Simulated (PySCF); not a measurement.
**Ions at one geometry of [Ra(amd)]+**

PySCF 2.14.0, RKS BP86, Ra CRENBL with ECP78, N def2-SVP, C def2-SVP, H def2-SVP; non-relativistic Hamiltonian with scalar-relativistic core potentials where named; density fitting; no spin-orbit coupling; singlets restricted, open shells unrestricted. The geometry is relaxed for charge +1, singlet, vacuum:

```xyz
7

Ra    0.0000    0.0000   -0.2180
N     1.1593    0.0000    2.1136
N    -1.1593    0.0000    2.1136
C     0.0000    0.0000    2.7862
H     0.0000    0.0000    3.9018
H     1.9828    0.0000    2.7245
H    -1.9828    0.0000    2.7245
```

Energies count from the relaxed state; an electron taken off or put on is at rest in vacuum. Charges and spins are Mulliken's.

```csv
state,energy (eV),spin squared,charge on Ra1 (e),spin on Ra1 (e),dipole about the centre of mass (D)
"charge +1, singlet, vacuum",0.00,0.00,1.35,0.00,2.79
"charge +2, doublet, vacuum",12.19,0.77,1.65,-0.01,4.54
```

Q: What does the state charge 0, doublet, vacuum give?

A: energy (eV) -4.36, spin squared 0.75, charge on Ra1 (e) 0.45, spin on Ra1 (e) 0.98, dipole about the centre of mass (D) 1.05.

With an electron taken off (doublet) the charges change, summed by element, by Ra +0.30 e, N +0.40 e, C +0.04 e, H +0.27 e. The vertical ionisation energy is 12.19 eV, against −ε(HOMO) = 8.87 eV of the relaxed state. The level lies 3.3 eV too high, as is usual for semilocal functionals and global hybrids, which keep a self-interaction error.

With an electron put on (doublet) the charges change, summed by element, by Ra -0.89 e, N +0.04 e, C -0.02 e, H -0.12 e. The vertical electron affinity is 4.36 eV, against −ε(LUMO) = 5.89 eV of the relaxed state.

Open shells may have lower solutions than those found.

No frequency check is given that shows the relaxed geometry to be a minimum.

Timing: 4 timed runs behind this (inputs of 7 atoms) took 2.6 to 32 s of wall time each, on 2 threads of Intel Xeon Platinum 8488C (Sapphire Rapids). The hosts were shared with other jobs, which can slow a run.
